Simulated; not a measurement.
One composition, many first guesses: TiI4. Multiplicity 1 throughout.

Level of theory: B3LYP (VWN5)/def2-TZVP with def2 ECPs, restricted.

```tsv
	start	first stationary point	final structure	point group	ΔE (kcal/mol)
A	trigonal monopyramidal	minimum	same bonds, tetrahedral	Td	0.0
B	square pyramidal with the centre at the apex	first-order saddle (D4h; square planar; against the end: I–Ti 2.65 against 2.56 Å; sorted bond angles differing by up to 70°)	same bonds, tetrahedral	Td	0.0
C	square planar	first-order saddle (D4h; square planar; against the end: I–Ti 2.65 against 2.56 Å; sorted bond angles differing by up to 71°)	same bonds, tetrahedral	Td	0.0
D	tetrahedral	minimum	same bonds, tetrahedral	Td	0.0
E	seesaw	minimum	same bonds, tetrahedral	Td	0.0
```

A symmetric start tends to keep its symmetry and may stop on a saddle point; such points were followed down their imaginary modes. ΔE is the electronic energy of the final structure above the lowest one found. Bonds are judged by distance (1.2 times the sum of covalent radii, 1.32 for bridging hydrogen, 1.5 where pieces are held stiffly; atoms across a flat four-ring of two O, N, S or halogen bridges, and doubly bridged s-block atoms, are not joined). An optimiser finds the nearest stationary point, so a lower structure may exist.
